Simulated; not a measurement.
Reactions of CH2F2OZn, SMILES `FC(F)[O][ZnH]`.

Calculated with an electronic-structure code (gas phase, PBE0-D4/def2-TZVP geometries, no zero-point term in ΔE). CCSD(T)/CBS adds triple-zeta CCSD(T) − MP2 to the extrapolated MP2 energy (def2 sets, frozen cores). This one scheme is used for every species. DFT in def2-TZVPP. Scalar relativity is left out up to krypton. Each species was taken in one conformer, which may not be the lowest.

```
                                                   reaction  RPA@PBE/def2-TZVPP (kcal/mol)
                 `FC(F)[O][ZnH]` + H₂ → `[ZnH2]` + `OC(F)F`                           13.8
`FC(F)[O][ZnH]` + `O[SiH2]F` → `F[SiH2][O][ZnH]` + `OC(F)F`                           -1.7
`FC(F)[O][ZnH]` + dimethylamine → `C[N](C)[ZnH]` + `OC(F)F`                           15.6
              `FC(F)[O][ZnH]` + H–F → `[F][ZnH]` + `OC(F)F`                           -1.6
```

Problem. Give the CCSD(T)/CBS values in the same order. (An estimate is asked.)

Solution. The calculation gave: 15.1, -1.9, 15.8, -2.3 kcal/mol.

Largest T1 diagnostic: 0.018, for `[F][ZnH]`.

Wall times of runs on species here (2 to 11 atoms): PBE0-D4/def2-TZVPP single point (10 runs), 0.05 to 4.7 s each; PBE0-D4/def2-TZVP vibrational analysis (10 runs), 0.15 s to 2.5 min each. They ran on 2 to 4 threads of various AMD EPYC and Arm Neoverse processors (where recorded). Some hosts were shared, and the program was a development build.
